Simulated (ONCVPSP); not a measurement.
Th: ONCV pseudisation with PBE, fully relativistic reference atom.

Th, optimised norm-conserving Vanderbilt (ONCV), made with ONCVPSP 4.0.1 (PBE, fully relativistic). Core [Xe] 4f14 5d10, reference 6s2 6p6 6d2 7s2. Waves: 6s+7s: rc 2.95 bohr, ncon 4, nbas 9, qcut 4.9 1/bohr, 2 projectors; 6p: rc 2.45 bohr, ncon 3, nbas 6, qcut 5.3 1/bohr, 2 projectors, debl 0.7 Ha; 6d: rc 3.70 bohr, ncon 4, nbas 8, qcut 4.5 1/bohr, 2 projectors, debl 0.6 Ha; f scattering state at 0.02 Ha: rc 3.55 bohr, ncon 5, nbas 10, qcut 3.6 1/bohr, 1 projector. Local part: polynomial inside 2.45 bohr (lpopt 4, dvloc0 0 Ha). Core correction: none.

Open shells are filled in proportion to 2j + 1.

In the p channel the program set the typed energies aside and used -0.783, 0.250 Ha (j = l + 1/2; the other j can differ). In the f channel the program set the typed energies aside and used -0.125 Ha (j = l + 1/2; the other j can differ).

All-electron outer shells of the reference configuration (PBE, scalar-relativistic, ld1.x):

```tsv
shell	level (eV)	outermost node (bohr)	outermost maximum (bohr)
6s	-45.89	0.81	1.42
6p	-23.33	0.93	1.67
7s	-4.41	1.82	3.53
6d	-3.08	1.13	2.43
```

Estimate the cutoffs (Ha) at which the residual kinetic energy of the hardest occupied pseudo-wave falls to 1 and 0.1 mHa per electron.

9.3 Ha and 11 Ha. The cutoffs count occupied waves only; projector 1 of the f channel, the hardest unoccupied one, needs 30 Ha at the loose tolerance.

Does the potential have ghost states?

No bound ghost flagged; no localised positive-energy state flagged.

Which valence shell sets the plane-wave cutoff?

6p: 9 Ha for 1 mHa per electron, against 7 Ha for 7s.

Tests: 6s2 6p6 6d2 7s1; 6s2 6p6 6d2 7s0; 6s2 6p6 6d1 7s0; 5f1 6s2 6p6 6d2 7s0. Which has the largest error in its energy relative to the reference configuration, and how large is it?

5f1 6s2 6p6 6d2 7s0, with +800 meV (all-electron minus pseudo) on +8.14 eV.

The ONCVPSP run behind this needed 11 s of wall time on one thread (processor not recorded).
